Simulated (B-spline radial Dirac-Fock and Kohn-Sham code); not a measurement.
# X-ray scattering factor of Fr¹³⁺

System: the Fr¹³⁺ ion, configuration [Xe] 4f14 5d6.

The computed values come from an atomic code on a B-spline grid: relativistic Hartree-Fock (Dirac-Fock) wave functions, averaged over the configuration. f₀ is the Fourier transform of the spherical electron density, S the Waller-Hartree incoherent function, and s = sin θ/λ.

| s (Å⁻¹) | f₀ | S |
| --- | --- | --- |
| 0 | 74.000 | 0.000 |
| 0.05 | 73.676 | 0.281 |
| 0.1 | 72.723 | 1.090 |
| 0.15 | 71.194 | 2.338 |
| 0.2 | 69.175 | 3.905 |
| 0.25 | 66.768 | 5.663 |
| 0.3 | 64.086 | 7.509 |
| 0.35 | 61.240 | 9.368 |
| 0.4 | 58.332 | 11.200 |
| 0.45 | 55.448 | 12.991 |
| 0.5 | 52.652 | 14.738 |
| 0.6 | 47.491 | 18.107 |
| 0.7 | 43.005 | 21.292 |
| 0.8 | 39.159 | 24.238 |
| 0.9 | 35.831 | 26.898 |
| 1 | 32.899 | 29.274 |
| 1.1 | 30.269 | 31.408 |
| 1.2 | 27.889 | 33.356 |
| 1.4 | 23.801 | 36.879 |
| 1.6 | 20.575 | 40.063 |
| 1.8 | 18.148 | 42.989 |
| 2 | 16.369 | 45.684 |
| 2.5 | 13.540 | 51.387 |
| 3 | 11.451 | 55.575 |
| 3.5 | 9.513 | 58.592 |
| 4 | 7.857 | 60.875 |
| 5 | 5.754 | 64.197 |
| 6 | 4.770 | 66.503 |

f₀ starts at the number of electrons, 74, and has fallen to half at s ≈ 0.86 Å⁻¹. The sum of ⟨r²⟩ over the electrons is 17.68 bohr².
